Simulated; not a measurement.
Geometry (Å), basis aug-cc-pVTZ:
```xyz
3

O      0.00000     0.00000    -1.13481
C      0.00000     0.00000     0.04055
N      0.00000     0.00000     1.26217
```

Output of a run of the program:

```
WARN dft: RAYON_NUM_THREADS=1 ignored (pool sized by the plan → 1); use --threads N
Functional definition: HF
integrals: 0.45 GiB planned
844 factors; integrals over basis functions are off by at most 1.4e-3 eV
mean field: 0.35 GiB planned
mean field evaluation 1: about -4534.8517 eV, gradient 3.0e1 eV
mean field evaluation 2: about -4534.8537 eV, gradient 3.0e1 eV
mean field evaluation 4: about -4538.4928 eV, gradient 4.3e0 eV
mean field evaluation 8: about -4538.8681 eV, gradient 3.0e-1 eV
mean field evaluation 16: about -4535.6240 eV, gradient 2.9e1 eV
mean field evaluation 32: about -4536.5174 eV, gradient 1.6e0 eV
mean field evaluation 64: about -4538.8717 eV, gradient 3.4e-6 eV
mean field evaluation 96: about -4535.1576 eV, gradient 6.6e-3 eV
mean field evaluation 128: about -4536.3617 eV, gradient 4.7e-2 eV
mean field evaluation 160: about -4535.1574 eV, gradient 3.6e-2 eV
mean field evaluation 192: about -4531.9860 eV, gradient 5.4e0 eV
mean field evaluation 224: about -4535.1435 eV, gradient 3.1e-1 eV
mean field evaluation 256: about -4535.5910 eV, gradient 6.9e0 eV
mean field -4538.87173222 eV, -166.8004596013 hartree, gradient 3.4e-6 eV, S^2 2.271439; 7 other end points of the search recorded, 0 dependent functions left out
determinant -4538.87173222 eV, -166.8004596013 hartree, with singles and doubles -4552.40488433 eV, -167.2977937684 hartree
determinant -4536.36180590 eV, -166.7082215105 hartree, with singles and doubles -4549.73936201 eV, -167.1998376296 hartree
3 core orbitals not correlated
reference -4538.87173222 eV, -166.8004596013 hartree; 8, 6 occupied and 127, 129 virtual orbitals, 844 factors
second order -12.61459138 eV of doubles, -0.00000000 eV of singles
coupled cluster: 1.19 GiB planned
cycle   1  -13.42808242 eV  change    -1.3e0 eV  update   2.4e-2
cycle   2  -13.48000537 eV  change   -5.2e-2 eV  update   6.0e-3
cycle   3  -13.48004532 eV  change   -4.0e-5 eV  update   2.7e-3
cycle   4  -13.48754549 eV  change   -7.5e-3 eV  update   1.1e-3
cycle   5  -13.48965453 eV  change   -2.1e-3 eV  update   5.5e-4
cycle   6  -13.49071459 eV  change   -1.1e-3 eV  update   2.0e-4
cycle   7  -13.49104961 eV  change   -3.4e-4 eV  update   7.6e-5
cycle   8  -13.49110755 eV  change   -5.8e-5 eV  update   2.6e-5
cycle   9  -13.49111652 eV  change   -9.0e-6 eV  update   1.0e-5
coupled cluster: 1.20 GiB planned
perturbative correction -0.67185258 eV, -0.0246901268 hartree
Total energy: -4553.03470132 eV, -167.3209391156 hartree
```

### Question
Write an input that produces this run.

### Answer
One answer among several that fit: 
Input:
```yaml
crystal:
  periodic: [false, false, false]
  atoms:
    - {symbol: O, position_ang: [-0.00000000, -0.00000000, -1.13481261]}
    - {symbol: C, position_ang: [0.00000000, 0.00000000, 0.04054995]}
    - {symbol: N, position_ang: [0.00000000, 0.00000000, 1.26217160]}
basis:
  gaussian:
    orbitals: aug-cc-pVTZ
total_charge: 1
magnetization: {spin_polarized: true, initial_magnetization: 2}
correlation: {method: ccsd_t, electrons: outside_noble_gas}
```

The determinant is spin-contaminated: <S^2> is 2.27 against 2.00 for a pure state.
